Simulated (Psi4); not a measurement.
H2B3O3, charge +1, singlet, at a GFN2-xTB geometry (a state made from the parent by changing its charge), with bond 7-3 at 2.0 times its length. Base run: Psi4 with R2SCAN/STO-3G.

Input for Psi4:
```
memory 2 GB

molecule {
1 1
  B     0.72387614    0.90392804   -0.38344766
  O     1.41431726   -0.11865210   -0.12439755
  B     0.56999882   -1.20043782    0.33195212
  O    -0.72807142   -0.90916684    0.38566996
  B    -1.34809318    0.22880569    0.08021571
  O    -0.47623294    1.29006897   -0.37251928
  H     1.58821038   -3.21711466    0.88259524
  H    -2.48811664    0.44929637    0.13910038
}

set basis sto-3g

energy('r2scan')
print_variables()
```

Each row names what was changed in the base input (with any setting that the change needs).

| change | ΔE vs base (mEh) | SCF cycles | grid points | basis functions |
|---|---|---|---|---|
| base | 0.000 | 12 | 167291 | 32 |
| dft_spherical_points = 974 | -0.006 | 12 | 538715 | 32 |
| guess = huckel | 0.000 | 15 | 167291 | 32 |
| scf_type = mem_df | 0.000 | 12 | 167291 | 32 |
| diis_max_vecs = 3 | 0.000 | 46 | 167291 | 32 |
| guess = sapgau | 0.000 | 14 | 167291 | 32 |
| df_basis_scf = cc-pvtz-jkfit | ___ | 12 | 167291 | 32 |
| diis_max_vecs = 15 | 0.000 | 12 | 167291 | 32 |
| dft_nuclear_scheme = stratmann | 0.000 | 12 | 155538 | 32 |
| puream = true | 0.000 | 12 | 167291 | 32 |
| dft_radial_scheme = mura | 0.149 | 12 | 170522 | 32 |
| dft_spherical_points = 110 | 0.131 | 12 | 61320 | 32 |
| guess = sap | 0.000 | 14 | 167291 | 32 |

Problem. Some entries are withheld; supply them.

Solution. 
- df_basis_scf = cc-pvtz-jkfit, ΔE vs base (mEh): 1.722
